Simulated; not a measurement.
Results of a calculation; reference values are marked as such.
Problem. Code: a radial shooting solver on a logarithmic mesh with Libxc functionals. Model: non-relativistic Kohn-Sham, PBE, spin-unpolarised, spherical densities, point nucleus. Response by self-consistent Sternheimer equations with the Hartree and adiabatic LDA kernel. Estimate the static dipole polarisabilities of Mg8+ ([He] 2s2) and Be ([He] 2s2) and the C6 coefficients of the three pairs.

Solution. alpha = 0.2446 and 42.66 bohr^3; C6 = 0.05837 (Mg8+-Mg8+), 2.587 (Mg8+-Be), 254.3 (Be-Be) hartree bohr^6.

Of two timed runs behind this, the shorter needed 0.16 s of wall time and the longer 0.18 s, on one thread (processor not recorded).
